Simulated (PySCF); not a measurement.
HBe, charge +1, singlet, geometry from GFN2-xTB (such geometries of metal compounds can be far from the true shape) (a state made from the parent by changing its charge). Base run: SVWN5/6-31G* (PySCF).

The PySCF input:
```python
from pyscf import gto, scf, dft

mol = gto.M(
    atom='''
Be   -0.000000   -0.000000   -0.279547
H     0.000000    0.000000    1.118187
''',
    basis='6-31g*',
    charge=1,
    spin=0,
    verbose=4,
)

mf = dft.RKS(mol)
mf.xc = 'lda,vwn'
mf.kernel()
```

Variants of this job, named by their change:

```csv
change,ΔE vs base (µEh),SCF cycles
base,0.0,7
DIIS = ADIIS,0.0,10
conv_tol_grad = 1e-3,0.0,7
conv_tol = 1e-12,0.0,8
solver = newton; init_guess = 1e,0.0,-
solver = newton,0.0,-
init_guess = atom,0.0,7
init_guess = vsap,0.0,7
conv_tol_grad = 1e-7,0.0,8
level_shift = 0.1 (with mf.max_cycle = 100),0.0,8
diis_space = 20,0.0,7
init_guess = 1e,0.0,7
conv_tol = 1e-7,0.0,7
```
